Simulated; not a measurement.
Species: Rg. Configuration: [Rn] 5f14 6d9 7s2 (a chosen configuration; the ground configuration is not known). Method: Dirac Kohn-Sham, PBE, spin-unpolarised, spherical densities, finite nucleus; open shells fill j = l - 1/2 first; Fermi nuclear charge, rms radius 6.05 fm (estimated from 0.836 A^(1/3) + 0.57 fm); computed with a radial shooting solver on a logarithmic mesh with Libxc functionals.

Normalised radial functions P(r) = r R(r) (large component), r in bohr:

| r | 5f7/2 | 6p3/2 | 6d5/2 |
|---|---|---|---|
| 0.0004509 | 0.0000 | 0.0007 | 0.0000 |
| 0.000616 | 0.0000 | 0.0012 | 0.0000 |
| 0.0008416 | 0.0000 | 0.0022 | 0.0000 |
| 0.00115 | 0.0000 | 0.0038 | 0.0000 |
| 0.001571 | 0.0000 | 0.0065 | 0.0000 |
| 0.002146 | 0.0000 | 0.0112 | 0.0001 |
| 0.002932 | 0.0000 | 0.0189 | 0.0003 |
| 0.004005 | 0.0000 | 0.0313 | 0.0006 |
| 0.005471 | 0.0000 | 0.0508 | 0.0015 |
| 0.007475 | 0.0002 | 0.0797 | 0.0033 |
| 0.01021 | 0.0005 | 0.1193 | 0.0075 |
| 0.01384 | 0.0015 | 0.1653 | 0.0157 |
| 0.01891 | 0.0044 | 0.2083 | 0.0322 |
| 0.02583 | 0.0126 | 0.2209 | 0.0617 |
| 0.03529 | 0.0340 | 0.1643 | 0.1072 |
| 0.04821 | 0.0844 | 0.0121 | 0.1619 |
| 0.06586 | 0.1888 | -0.1941 | 0.1961 |
| 0.08998 | 0.3679 | -0.2990 | 0.1550 |
| 0.1229 | 0.5951 | -0.1221 | -0.0010 |
| 0.1679 | 0.7366 | 0.2623 | -0.2041 |
| 0.2294 | 0.5669 | 0.3888 | -0.2488 |
| 0.3134 | -0.0333 | -0.0647 | 0.0052 |
| 0.4282 | -0.8195 | -0.5671 | 0.3398 |
| 0.585 | -1.2765 | -0.2848 | 0.3180 |
| 0.7991 | -1.1513 | 0.5797 | -0.1399 |
| 1.092 | -0.6994 | 1.0666 | -0.6361 |
| 1.492 | -0.2943 | 0.8529 | -0.8139 |
| 2.038 | -0.0840 | 0.3985 | -0.6769 |
| 2.784 | -0.0152 | 0.1116 | -0.4228 |
| 3.803 | -0.0015 | 0.0173 | -0.2047 |
| 5.195 | -0.0001 | 0.0013 | -0.0756 |
| 7.098 | 0.0000 | 0.0000 | -0.0194 |

5f7/2: eigenvalue -61.148 eV, 1 radial node at r = 0.309 bohr, <r> = 0.741 bohr, 90 % of the charge inside 1.12 bohr. 6p3/2: eigenvalue -49.416 eV, 4 radial nodes at r = 0.0491, 0.136, 0.304, 0.652 bohr, <r> = 1.26 bohr, 90 % of the charge inside 1.81 bohr. 6d5/2: eigenvalue -6.281 eV, 3 radial nodes at r = 0.123, 0.312, 0.738 bohr, <r> = 1.90 bohr, 90 % of the charge inside 2.95 bohr.

Timing: the run behind this took 0.28 s of wall time on one thread (processor not recorded).
